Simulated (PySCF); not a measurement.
**Steps of a relaxation of Gd(MeCOO)3**

Gd(MeCOO)3 (singlet in the valence; each metal's 4f electrons, 7 of them, lie in its core potential, out of spins and levels; a saddle point, relaxed within its symmetry). PySCF 2.14.0, RKS PBE, Gd lcecp-1-SVP with ECP53, O def2-SVP, C def2-SVP, H def2-SVP; non-relativistic Hamiltonian with scalar-relativistic core potentials where named; density fitting; no spin-orbit coupling. Origin of the start: template. Columns: position (Å) and force (eV/Å). Energies are counted from the last step; some of the 8 steps are shown. Forces carry noise of the integration grid, about 0.01 to 0.03 eV/Å.

Run from Python with OMP_NUM_THREADS=4. Where DIIS fails, smearing, a level shift and second-order steps follow.
It took 2 min on 4 threads of Arm Neoverse V2, with other jobs on the host, from the converged density of the start.

```xyz
22
step 0  E = 0.416 eV
Gd    0.0000    0.0000    0.0000     0.00    0.00    0.03
O     2.2144    0.0000    1.1000    -1.10    0.00    0.77
O     2.2144    0.0000   -1.1000    -1.11    0.00   -0.75
C     2.8443    0.0000    0.0000     0.63    0.00    0.00
C     4.3544    0.0000    0.0000    -0.58    0.00   -0.37
H     4.7176    0.0000   -1.0277     0.21    0.00   -0.46
H     4.7176    0.8900    0.5138     0.23    0.40    0.40
H     4.7176   -0.8900    0.5138     0.23   -0.40    0.40
O    -1.1072    1.9177    1.1000     0.55   -0.96    0.76
O    -1.1072    1.9177   -1.1000     0.55   -0.97   -0.74
C    -1.4222    2.4633    0.0000    -0.31    0.54    0.00
C    -2.1772    3.7710    0.0000     0.29   -0.50   -0.37
H    -2.3588    4.0856   -1.0277    -0.11    0.19   -0.46
H    -3.1296    3.6406    0.5138    -0.46    0.00    0.40
H    -1.5880    4.5306    0.5138     0.23    0.40    0.40
O    -1.1072   -1.9177    1.1000     0.55    0.96    0.76
O    -1.1072   -1.9177   -1.1000     0.55    0.97   -0.74
C    -1.4222   -2.4633    0.0000    -0.31   -0.54    0.00
C    -2.1772   -3.7710    0.0000     0.29    0.50   -0.37
H    -2.3588   -4.0856   -1.0277    -0.11   -0.19   -0.46
H    -1.5881   -4.5306    0.5138     0.23   -0.40    0.40
H    -3.1296   -3.6406    0.5138    -0.46    0.00    0.40
```

```xyz
22
step 2  E = 0.078 eV
Gd    0.0000    0.0000    0.0016     0.00    0.00    0.03
O     2.1391    0.0000    1.1057    -0.06    0.00   -0.24
O     2.1312    0.0000   -1.1170    -0.07    0.00    0.23
C     2.7867    0.0000   -0.0085    -0.39    0.00   -0.03
C     4.2987    0.0000   -0.0139     0.06    0.00    0.10
H     4.6948    0.0000   -1.0491    -0.07    0.00    0.14
H     4.6764    0.8891    0.5411    -0.10   -0.11   -0.11
H     4.6764   -0.8891    0.5411    -0.10    0.11   -0.11
O    -1.0696    1.8525    1.1057     0.02   -0.06   -0.25
O    -1.0656    1.8457   -1.1170     0.03   -0.07    0.24
C    -1.3933    2.4134   -0.0085     0.20   -0.34   -0.03
C    -2.1493    3.7228   -0.0139    -0.03    0.05    0.10
H    -2.3474    4.0658   -1.0491     0.03   -0.06    0.14
H    -3.1082    3.6054    0.5411     0.15   -0.03   -0.10
H    -1.5682    4.4945    0.5411    -0.04   -0.15   -0.10
O    -1.0696   -1.8525    1.1057     0.02    0.06   -0.25
O    -1.0656   -1.8457   -1.1170     0.03    0.07    0.24
C    -1.3934   -2.4134   -0.0085     0.20    0.34   -0.03
C    -2.1494   -3.7228   -0.0139    -0.03   -0.05    0.10
H    -2.3474   -4.0658   -1.0491     0.03    0.06    0.14
H    -1.5682   -4.4944    0.5411    -0.04    0.15   -0.10
H    -3.1082   -3.6053    0.5411     0.15    0.03   -0.10
```

```xyz
22
step 5  E = 0.000 eV
Gd    0.0000    0.0000    0.0027     0.00    0.00    0.04
O     2.0851    0.0000    1.1005    -0.01    0.00    0.01
O     2.0754    0.0000   -1.1211     0.01    0.00   -0.02
C     2.7245    0.0000   -0.0142     0.00    0.00   -0.01
C     4.2311    0.0000   -0.0107     0.01    0.00    0.00
H     4.6320    0.0000   -1.0392     0.00    0.00    0.00
H     4.5956    0.8888    0.5419     0.00    0.00    0.00
H     4.5956   -0.8889    0.5419     0.00    0.00    0.00
O    -1.0425    1.8057    1.1005     0.00   -0.01    0.00
O    -1.0377    1.7974   -1.1211    -0.01    0.01   -0.01
C    -1.3622    2.3595   -0.0142     0.00    0.00   -0.01
C    -2.1155    3.6643   -0.0107     0.00    0.01    0.00
H    -2.3160    4.0114   -1.0392     0.00    0.00    0.00
H    -3.0675    3.5355    0.5419     0.00    0.00    0.00
H    -1.5280    4.4243    0.5419     0.00    0.00    0.00
O    -1.0425   -1.8057    1.1005     0.00    0.01    0.00
O    -1.0377   -1.7973   -1.1211    -0.01   -0.01   -0.01
C    -1.3623   -2.3595   -0.0142     0.00    0.00   -0.01
C    -2.1156   -3.6643   -0.0107     0.00   -0.01    0.00
H    -2.3160   -4.0114   -1.0392     0.00    0.00    0.00
H    -1.5281   -4.4243    0.5419     0.00    0.00    0.00
H    -3.0676   -3.5354    0.5419     0.00    0.00    0.00
```

**Question.** Where does the relaxation end?

**Answer.** It converges at step 7 in C3v:
```xyz
22
step 7  E = 0
Gd    0.0000    0.0000   -0.0003
O     2.0831    0.0000    1.0967
O     2.0783    0.0000   -1.1255
C     2.7249    0.0000   -0.0173
C     4.2316    0.0000   -0.0089
H     4.6358    0.0000   -1.0360
H     4.5927    0.8889    0.5455
H     4.5926   -0.8890    0.5455
O    -1.0416    1.8041    1.0967
O    -1.0392    1.7999   -1.1255
C    -1.3624    2.3599   -0.0173
C    -2.1158    3.6647   -0.0089
H    -2.3179    4.0148   -1.0360
H    -3.0662    3.5329    0.5456
H    -1.5264    4.4219    0.5456
O    -1.0416   -1.8040    1.0967
O    -1.0392   -1.7999   -1.1255
C    -1.3625   -2.3598   -0.0173
C    -2.1158   -3.6647   -0.0089
H    -2.3180   -4.0147   -1.0360
H    -1.5265   -4.4218    0.5456
H    -3.0662   -3.5328    0.5456
```

**Question.** How did the contacts change?

**Answer.** 
| contact | start (Å) | end (Å) |
| --- | --- | --- |
| Gd1–O2 (MeCOO) | 2.473 | 2.354 |
| Gd1–O9 (MeCOO) | 2.473 | 2.354 |
| Gd1–O16 (MeCOO) | 2.473 | 2.354 |


An lcecp potential fixes the number of 4f electrons, so in runs with it no electron can move into or out of that shell.
